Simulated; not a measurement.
Reactions of C3H10B2, SMILES `BCB(C)C`.

Computed with an electronic-structure code on PBE0-D4/def2-TZVP structures; ΔE is electronic, products minus reactants. CCSD(T)/CBS adds triple-zeta CCSD(T) − MP2 to the extrapolated MP2 energy (def2 sets, frozen cores). This one scheme is used for every species. DFT in def2-TZVPP. Triplets are unrestricted, without spin–orbit coupling. For Se outer-core shells are correlated without core-valence functions, which leaves a few kJ/mol of doubt a bond. Scalar relativity is left out up to krypton. Each species was taken in one conformer, which may not be the lowest.

```json
{"reaction": "`BCB(C)C` + H₂O → `CB(C)CO` + BH₃", "B2PLYP (kcal/mol)": "29.1"}
{"reaction": "`BCB(C)C` + `C#COCF` → `BC(F)OC#C` + `CB(C)C`", "B2PLYP (kcal/mol)": "7.3"}
{"reaction": "`BCB(C)C` + H₂O → `BCB(C)O` + CH₄", "B2PLYP (kcal/mol)": "-35.4"}
{"reaction": "`BCB(C)C` → `BB(C)C` + `[CH2]` (triplet)", "B2PLYP (kcal/mol)": "121.0"}
{"reaction": "`BCB(C)C` + `N=C[SeH]` → `BC/N=C/[SeH]` + `CBC`", "B2PLYP (kcal/mol)": "18.7"}
{"reaction": "`BCB(C)C` → `BB(C)CC`", "B2PLYP (kcal/mol)": "21.7"}
{"reaction": "`BCB(C)C` + `NCF` → `CB(C)F` + `BCCN`", "B2PLYP (kcal/mol)": "-31.9"}
{"reaction": "`BCB(C)C` → `BCBC` + `[CH2]` (triplet)", "B2PLYP (kcal/mol)": "113.6"}
{"reaction": "`BCB(C)C` + HCl → `BCB(C)Cl` + CH₄", "B2PLYP (kcal/mol)": "-25.3"}
{"reaction": "`BCB(C)C` → `BCC(B)C`", "B2PLYP (kcal/mol)": "29.2"}
```

Q: Give the CCSD(T)/CBS values in the same order. (Estimate.)

A: The calculation gave: 31.2, 7.9, -32.9, 123.8, 20.2, 21.8, -32.0, 116.3, -24.2, 26.8 kcal/mol.

Largest T1 diagnostic: 0.013, for `BC(F)OC#C`.

Wall times of runs on species here (2 to 15 atoms): PBE0-D4/def2-TZVPP single point (22 runs), 0.2 to 4.8 s each; PBE0-D4/def2-TZVP relaxation (22 runs), 0.65 s to 1.8 min each; PBE0-D4/def2-TZVP vibrational analysis (15 runs), 0.8 s to 3.3 min each; CCSD(T)/def2-TZVPP single point (22 runs), 0.25 s to 16 min each. They ran on 2 to 4 threads of various AMD EPYC, Arm Neoverse and Intel Xeon processors (where recorded). Some hosts were shared with other jobs. The program was a development build.
